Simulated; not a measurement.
The gradient vanishes at this geometry of C2H10Ge2 (point group C2h).

```xyz
14

Ge     2.3090    -0.2555    -0.5579
C      0.4102     0.3156    -0.5647
C     -0.4102    -0.3157     0.5642
Ge    -2.3090     0.2556     0.5581
H      3.0987     0.4078    -1.7153
H      2.3934    -1.7960    -0.7122
H      2.9694     0.1371     0.7890
H      0.3982     1.4147    -0.4981
H     -0.0063     0.0576    -1.5509
H     -0.3984    -1.4147     0.4974
H      0.0064    -0.0578     1.5504
H     -2.3938     1.7956     0.7176
H     -3.0992    -0.4117     1.7128
H     -2.9687    -0.1327    -0.7903
```
Charge 0, spin multiplicity 1.

Question: Is this stationary point a minimum or a saddle point for PBE/def2-TZVP, restricted? Give the evidence from the Hessian.

Answer: Minimum. Harmonic wavenumbers (cm⁻¹): 71, 101, 128, 130, 152, 454, 456, 477, 530, 581, 678, 692, 788, 803, 822, 850, 853, 853, 863, 1006, 1057, 1120, 1209, 1255, 1408, 1409, 2062, 2066, 2076, 2078, 2078, 2079, 2969, 2980, 3008, 3030. Another start of this set ends 57.8 kJ/mol lower at this level (C[CH2][GeH2][GeH3]; Cs).
